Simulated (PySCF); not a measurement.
**[Eu(MeCOO)]2+ at several levels of theory**

Computed with PySCF 2.14.0 (density fitting, no spin-orbit coupling) at the geometry relaxed with TPSS:

```xyz
8
[Eu(MeCOO)]2+ (singlet in the valence; each metal's 4f electrons, 6 of them, lie in its core potential, out of spins and levels)
Eu    0.0173    0.0000   -0.5233
O     1.0907    0.0000    1.3345
O    -1.1029    0.0000    1.3132
C    -0.0156    0.0000    2.0561
C    -0.0268    0.0000    3.5200
H    -1.0537    0.0000    3.9117
H     0.5455   -0.8808    3.8808
H     0.5455    0.8808    3.8808
```

```json
{"level": "TPSS", "basis": "Eu lcecp-1-SVP with ECP52, O def2-SVP, C def2-SVP, H def2-SVP", "state": "singlet", "HOMO (eV)": "-17.79", "gap (eV)": "4.24", "charge on Eu1 (e)": "1.83", "population of f-type functions on Eu1 (polarisation alone where 4f lies in the core)": "0.06", "dipole about the centre of mass (D)": "1.81", "largest force component (eV/Å)": "0.02"}
{"level": "HF", "basis": "the same", "state": "singlet", "HOMO (eV)": "-23.00", "gap (eV)": "12.88", "charge on Eu1 (e)": "2.15", "population of f-type functions on Eu1 (polarisation alone where 4f lies in the core)": "0.06", "dipole about the centre of mass (D)": "3.94", "largest force component (eV/Å)": "2.44"}
{"level": "TPSS", "basis": "Eu lcecp-1-TZVP with ECP52, O def2-TZVP, C def2-TZVP, H def2-TZVP", "state": "singlet", "HOMO (eV)": "-17.68", "gap (eV)": "4.29", "charge on Eu1 (e)": "1.98", "population of f-type functions on Eu1 (polarisation alone where 4f lies in the core)": "0.06", "dipole about the centre of mass (D)": "1.78", "largest force component (eV/Å)": "0.45"}
```

In the lcecp rows the 4f levels are missing from HOMO and gap, and the state counts the valence alone.

Charges are Mulliken's, which hang on the basis. The relaxation used the grid (50, 194), these runs (75, 302) or, all-electron (x2c bases, spin-free X2C Hamiltonian), (99, 590).

Task: A further run in the first row's basis gives HOMO (eV) -21.57, gap (eV) 10.96, charge on Eu1 (e) 1.93, population of f-type functions on Eu1 (polarisation alone where 4f lies in the core) 0.07, dipole about the centre of mass (D) 2.95, largest force component (eV/Å) 1.09. Which level was it?
A. TPSSh
B. M06-L
C. wB97X

Result: C. The others give HOMO -18.40 eV (TPSSh); -17.87 eV (M06-L).

In the first row's basis the gap widens with exact exchange: 4.2 to 4.7 eV for TPSS, M06-L (none); 5.2 eV for TPSSh (a fixed share); 11.0 to 12.9 eV for wB97X, Hartree–Fock (rising or full at long range).

No frequency check is given that shows the relaxed geometry to be a minimum. An lcecp potential fixes the number of 4f electrons, so in runs with it no electron can move into or out of that shell.

Cost: 6 timed runs behind this (inputs of 8 atoms) took 2.3 to 27 s of wall time each (median 8 s), on 2 threads of Arm Neoverse V2. The hosts were shared with other jobs.
